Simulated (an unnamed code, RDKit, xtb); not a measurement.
Molecule: HSOF2, charge 1, multiplicity 1. SMILES: [OH+]=S(F)F

Atoms: O1, S2, F3, F4, H5. Bonds: O1-S2, O1-H5, S2-F3, S2-F4.

Optimised bond lengths (Å) and angles (degrees) at several levels: GFN-FF with xtb; MMFF94 with RDKit; UFF with RDKit; GFN1-xTB with xtb; GFN2-xTB with xtb; B3LYP-D3(BJ)/def2-TZVP with the unnamed code.

```csv
coordinate,GFN-FF,MMFF94,UFF,GFN1-xTB,GFN2-xTB,B3LYP-D3(BJ)/def2-TZVP
O1-S2,1.607,1.606,1.680,1.487,1.523,1.519
O1-H5,0.973,0.985,0.990,0.982,0.971,0.986
S2-F3,1.550,1.594,1.674,1.540,1.599,1.537
S2-O1-H5,123.9,108.7,104.6,141.2,141.6,121.2
O1-S2-F3,92.9,98.7,109.9,107.1,102.5,103.8
```
